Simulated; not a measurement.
All-electron atom: Cs XVIII in [Kr] 4d2 (the NIST ground configuration). All-electron calculation, scalar-relativistic Kohn-Sham, exchange-only B88, spin-polarised, spherical densities, finite nucleus; open shells are filled with parallel spins first (spin-orbit coupling, left out, can overturn this in heavy ions); Fermi nuclear charge, rms radius 4.8041 fm. Program: a radial shooting solver on a logarithmic mesh with Libxc functionals.

Normalised radial functions P(r) = r R(r), r in bohr:

```
   r/bohr * 4s up (the largest magnitude, 1.46, reaches the edge; | marks zero)
 0.002015                             |  *
  0.00229                             |  *
 0.002624                             |  *
 0.002982                             |  *
 0.003417                             |   *
 0.003883                             |   *
 0.004449                             |    *
 0.005056                             |    *
 0.005793                             |    *
 0.006584                             |     *
 0.007543                             |     *
 0.008573                             |     *
 0.009822                             |      *
  0.01116                             |      *
  0.01279                             |      *
  0.01454                             |     *
  0.01665                             |     *
  0.01893                             |    *
  0.02169                             |    *
  0.02465                             |  *
  0.02824                             | *
  0.03209                             *
  0.03677                           * |
  0.04179                         *   |
  0.04788                       *     |
  0.05441                     *       |
  0.06234                   *         |
  0.07085                  *          |
  0.08118                  *          |
  0.09226                    *        |
   0.1057                       *     |
   0.1201                           * |
   0.1376                             |  *
   0.1564                             |       *
   0.1792                             |           *
   0.2037                             |              *
   0.2334                             |               *
   0.2652                             |             *
   0.3039                             |       *
   0.3454                             |*
   0.3957                     *       |
   0.4497            *                |
   0.5152     *                       |
   0.5856  *                          |
   0.6709  *                          |
   0.7625     *                       |
   0.8736           *                 |
   0.9929                *            |
    1.138                      *      |
    1.293                         *   |
    1.481                           * |
    1.684                            *|
    1.929                             *
    2.192                             *
    2.511                             *
    2.854                             *
     3.27                             *
    3.717                             *
```

4s up: eigenvalue -586.24 eV, 3 radial nodes at r = 0.0324, 0.129, 0.350 bohr, <r> = 0.653 bohr, 90 % of the charge inside 0.927 bohr.

Cost: the calculation behind this took 0.21 s on one thread (processor not recorded).
